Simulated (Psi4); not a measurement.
Psi4 was given this input:
```
memory 2 GB

molecule mol {
-1 1
Cl    0.000000    0.000000    0.000000
}

set {
  basis 6-311g**
  reference rks
}

energy('b3lyp5')
print_variables()
```

### Question
What does this run give for the number of basis functions, total energy?

### Answer

| Item | Result |
|---|---|
| number of basis functions | 26 |
| total energy | -920.464385 Ry |

A gas-phase anion may not be bound at this level; its values then depend on the basis.
